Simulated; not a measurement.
A set of 12 reactions (ligand exchange), with CCSD(T)/CBS values in kJ/mol:

| reaction | ΔE |
| --- | --- |
| `F[SiH2][AlH][GeH3]` + `O[AsH2]` → `O[AsH][GeH3]` + `F[SiH2][AlH2]` | 2.0 |
| `FCN[SiH2]F` + `B[SiH2]O` → `B[SiH2]O[SiH2]F` + `NCF` | -69.5 |
| `B[S][Al]([F])[F]` + `N=C=N` → `BN=C=N` + `[F][Al]([F])[SH]` | -17.2 |
| `[CH3][AlH][O][SiH](F)F` + `C[SeH]` → `[CH3][AlH][Se]C` + `O[SiH](F)F` | 47.7 |
| `F[SiH]([SiH3])[SiH2]Cl` + `O[SiH3]` → `F[SiH]([SiH3])O[SiH3]` + `[SiH3]Cl` | -131.4 |
| `Cl[SiH2][O][GeH3]` + `NBO` → `NBO[SiH2]Cl` + `[OH][GeH3]` | 18.5 |
| `N[CH2][GeH2][NH2]` + H–F → `[NH2][GeH2][F]` + CH₃NH₂ | -94.2 |
| `N[Si@H](O)O[Si@@H](N)O` + `N[SiH2]N` → `N[SiH2]N[SiH](N)O` + `N[SiH](O)O` | 49.7 |
| `[SiH3][SiH]1OC[SiH2]1` + `SC1CO1` → `[SiH3]SC1CO1` + `C1O[SiH2][SiH2]1` | -56.1 |
| `N[SiH]([SiH3])[SnH3]` + `C[SeH]` → `C[Se][SnH3]` + `N[SiH2][SiH3]` | -48.4 |
| `N[Si@@H](F)O[Si@@H](N)F` + NH₃ → `N[SiH](N)F` + `N[SiH](O)F` | 60.4 |
| `C=C[CH2][Al]([F])[F]` + `CCO` → `CC[O][Al]([F])[F]` + `C=CC` | -128.1 |

Calculated with an electronic-structure code (gas phase, PBE0-D4/def2-TZVP geometries, no zero-point term in ΔE). CCSD(T)/CBS adds triple-zeta CCSD(T) − MP2 to the extrapolated MP2 energy (def2 sets, frozen cores). This one scheme is used for every species. Functionals use def2-TZVPP. Elements past krypton have def2 core potentials. For As, Ge, Se, Sn outer-core shells are correlated without core-valence functions, which leaves a few kJ/mol of doubt a bond. Scalar relativity is left out up to krypton. One conformer a species, not always the lowest. Close contacts that the SMILES don't draw, and that count in the energies: H···Al 1.92 Å in `B[S][Al]([F])[F]`.

Problem. Give the mean, mean absolute and largest difference (level minus CCSD(T)/CBS, kJ/mol) for: PBE-D4, r2SCAN-D4, ωB97M-V, B2PLYP, PBE, PBE0, HF/def2-TZVPP, MP2/def2-TZVPP, CCSD(T)/def2-TZVPP, MP2/def2-QZVPP, SCS-MP2/def2-QZVPP, HF/CBS(def2), MP2/CBS(def2), CCSD/CBS(def2). (Best estimate.)

Solution. The program gave:
```csv
level,mean,mean absolute,largest
PBE-D4,3.5,9.4,27.1
r2SCAN-D4,0.4,3.5,-14.0
ωB97M-V,-1.1,3.3,-10.5
B2PLYP,-3.4,5.0,-16.6
PBE,2.8,10.0,26.2
PBE0,1.6,6.9,16.9
HF/def2-TZVPP,-10.0,17.5,-36.4
MP2/def2-TZVPP,-2.2,2.5,-7.8
CCSD(T)/def2-TZVPP,0.1,1.8,4.7
MP2/def2-QZVPP,-2.3,2.5,-9.1
SCS-MP2/def2-QZVPP,-3.7,5.4,-11.2
HF/CBS(def2),-10.1,19.1,-38.2
MP2/CBS(def2),-2.3,2.8,-9.8
CCSD/CBS(def2),-1.0,2.5,-5.9
```

The largest T1 diagnostic in the set is 0.017, for `N=C=N` (customary mark 0.02).

CCSD(T)/CBS is a level of theory with its own doubt, and the functionals carry their triple-zeta basis error, so these figures describe this set and don't rank the functionals.

Wall times of runs on species here (2 to 15 atoms): PBE-D4/def2-TZVPP single point (47 runs), 0.2 to 12 s each on 2 to 4 threads, plus one NVIDIA H100 GPU for 2 of the runs; B97M-V/def2-TZVPP single point (38 runs), 0.45 to 33 s each on 2 to 4 threads; MP2/def2-QZVPP single point (36 runs), 4.3 to 44 s each on 2 to 4 threads, plus one NVIDIA H100 GPU for 4 of the runs; PBE0-D4/def2-TZVP vibrational analysis (36 runs), 1.2 s to 7.6 min each on 2 to 4 threads. They ran on various AMD EPYC, Arm Neoverse and Intel Xeon processors (where recorded). Some hosts and some GPUs were shared with other jobs. The program was a development build.
